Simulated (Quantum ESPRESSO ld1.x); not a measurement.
Charge is removed step by step from the 7s level of the plutonium ion Pu+, starting from [Rn] 5f6 7s1. Calculated with ld1.x of Quantum ESPRESSO 7.5: scalar-relativistic Kohn-Sham, revPBE, spin-unpolarised, spherical densities, point nucleus.

removed (e),E - E(0) (eV),eigenvalue (eV),E minus straight line (eV)
0,0.000,-8.794,0.000
0.25,2.365,-10.148,-0.531
0.5,5.075,-11.554,-0.718
0.75,8.143,-13.022,-0.546
1,11.585,-14.529,0.000

Removing the whole electron costs 11.585 eV by Delta-SCF, against 8.794 eV from minus the eigenvalue at the starting occupation. Slater's transition state (half an electron removed) gives 11.554 eV. Integrating minus the eigenvalue over the occupation (Janak's theorem) gives 11.593 eV. In this scalar-relativistic scheme the density is built from large components alone, so the theorem holds only approximately. The mean slope of the eigenvalue, de/dn, is 5.73 eV per electron. Ionisation energy of Pu+ in the NIST Atomic Spectra Database: 11.5 eV (semi-empirical).

Beside tabulated values, note that spin-unpolarised runs miss the spin-polarisation part of the exchange energy of open shells, and scalar-relativistic runs lack spin-orbit coupling.

Timing: 5 timed runs behind this took 0.85 to 1 s of wall time each (median 0.97 s), on one thread of Intel Xeon at 2.6 GHz. The hosts were shared, so the times are rough.
